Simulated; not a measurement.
Several starts with the same atoms were relaxed. CH(OH). Multiplicity 1 throughout. Shapes and angles refer to H–C–O; C–O–H is bent in every start, the linear one included.

Calculation: frozen-core CCSD(T)/def2-TZVP, restricted.

|  | start | first stationary point | final structure | point group | ΔE (kcal/mol) |
|---|---|---|---|---|---|
| A | bent 90 | minimum | same bonds, bent, 102° | Cs | 0.0 |
| B | bent 150 | minimum | same bonds, bent, 102° | Cs | 0.0 |
| C | bent 120 | minimum | same bonds, bent, 102° | Cs | 0.0 |
| D | linear | minimum | same bonds, bent, 107°; against B: another conformation, H–C–O–H torsions 0° against 180° | Cs | 5.1 |

ΔE is the electronic energy of the final structure above the lowest one found. Bonds are judged by distance (1.2 times the sum of covalent radii, 1.32 for bridging hydrogen, 1.5 where pieces are held stiffly; atoms across a flat four-ring of two O, N, S or halogen bridges, and doubly bridged s-block atoms, are not joined). A few starts can't show that the lowest structure is among them.
The log notes that the restricted HF determinant, a minimum among restricted ones, is lowered by spin polarisation, as is common in HF with low-lying triplets, stretched bonds or diradicals.
